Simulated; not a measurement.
Values are calculated unless marked as measured or tabulated.
Q: Code: a radial shooting solver on a logarithmic mesh with Libxc functionals. Model: Dirac Kohn-Sham, LDA (Slater exchange, Perdew-Wang correlation), spin-unpolarised, spherical densities, finite nucleus; open shells fill j = l - 1/2 first; Fermi nuclear charge, rms radius of each element as measured or else 0.836 A^(1/3) + 0.57 fm. Each species is in its NIST ground configuration. Rank Kr, Ne, Xe, Ar, Rn by Delta-SCF ionisation energy (eV), largest first.

A: Ne 22.617, Ar 16.090, Kr 14.197, Xe 12.258, Rn 10.873.

Time and hardware: 10 timed runs behind this needed 0.06 to 0.22 s of wall time each (median 0.13 s), on one thread (processor not recorded).
